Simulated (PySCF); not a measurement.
Molecule: `[CH3][GeH]([CH3])[CH3]`, C₃H₁₀Ge.

Mapped SMILES: `[CH3:1][GeH:2]([CH3:3])[CH3:4]`; H(Xn) means a hydrogen on atom n.

Geometry PBE0-D3(BJ)/def2-SVP throughout; GIAO in PySCF 2.14, gas phase, one conformer, non-relativistic; equivalent atoms averaged; functional PBE0.

(1) How do the absolute shieldings σ depend on the basis set? (ppm; last column core-seconds on shared hosts with different chips, so compare them loosely)

(2) Which nucleus moves most, in ppm?

(3) Taking the largest basis, pcSseg-2 (311 functions), as the yardstick, rank the others by their worst heavy-atom deviation.

## Answers

(1) 
```
  basis set  functions  C1/C3/C4     Ge2  H(Ge2)  H(C1)/H(C3)/H(C4)  core-s
     STO-3G         43     239.1  2085.7   30.63              32.63     3.8
   pcSseg-0         72     195.7  1616.8   27.99              32.75     5.2
      6-31G         74     200.4  1737.7   28.21              32.47     7.4
     6-31G*         94     194.8  1588.4   27.51              31.83     9.4
    cc-pVDZ        119     198.3  1596.0   27.06              31.19      13
   def2-SVP        124     195.8  1514.7   27.11              31.24      11
   pcSseg-1        142     187.0  1388.9   27.09              31.11      14
aug-cc-pVDZ        195     196.5  1575.5   27.00              31.28      20
  def2-TZVP        201     189.5  1429.3   27.07              31.42      26
    cc-pVTZ        273     189.9  1470.4   27.07              31.19      33
   pcSseg-2        311     186.8  1394.7   27.05              31.12      46
```

(2) Ge2 (germanium bonded to 3 C, H): from 1388.9 ppm with pcSseg-1 to 2085.7 ppm with STO-3G. The smallest spread is 1.64 ppm, at H(C1)/H(C3)/H(C4). Proton shifts span only some 12 ppm, so a few tenths of a ppm matter as much there as several ppm in carbon.

(3) pcSseg-1 5.7 ppm (142 functions), def2-TZVP 34.6 ppm (201 functions), cc-pVTZ 75.7 ppm (273 functions), def2-SVP 120.0 ppm (124 functions), aug-cc-pVDZ 180.9 ppm (195 functions), 6-31G* 193.7 ppm (94 functions), cc-pVDZ 201.4 ppm (119 functions), pcSseg-0 222.1 ppm (72 functions), 6-31G 343.1 ppm (74 functions), STO-3G 691.0 ppm (43 functions).

Relativistic effects, spin–orbit coupling among them, are left out; they matter for Ge and for the light atoms bonded to it.

A small basis that lands close on one nucleus may do so by chance; judge by the trend and by all nuclei.

Hardware for the timed runs behind this: one thread of Arm Neoverse V1 (where recorded). Some machines were shared with other jobs.
